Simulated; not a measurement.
Correlation energies from several functionals, in hartree. Species: Ge21+ [Ne] 3s1; Mc [Rn] 5f14 6d10 7s2 7p3. All-electron calculation, non-relativistic Kohn-Sham, PBE, spin-polarised, spherical densities, point nucleus. Program: a radial shooting solver on a logarithmic mesh with Libxc functionals. Every spin shell is full or empty, so the densities are truly spherical. Functionals are evaluated on that one density, not self-consistently.

functional     Ge21+       Mc
PW92         -1.2161  -12.518
PZ           -1.2170  -12.535
Chachiyo     -1.2042  -12.395
AM05         -1.1014  -11.885
OP (B88)    -0.51394  -6.3060
TPSS        -0.45124  -7.6107
revTPSS     -0.45774  -7.6634
SCAN        -0.45338  -7.6690
r2SCAN      -0.45840  -7.6711
B95         -0.65432  -9.5406
Tao-Mo      -0.41279  -7.4853

Time and hardware: of two timed runs behind this, the shorter took 0.13 s of wall time and the longer 0.39 s, on one thread (processor not recorded).
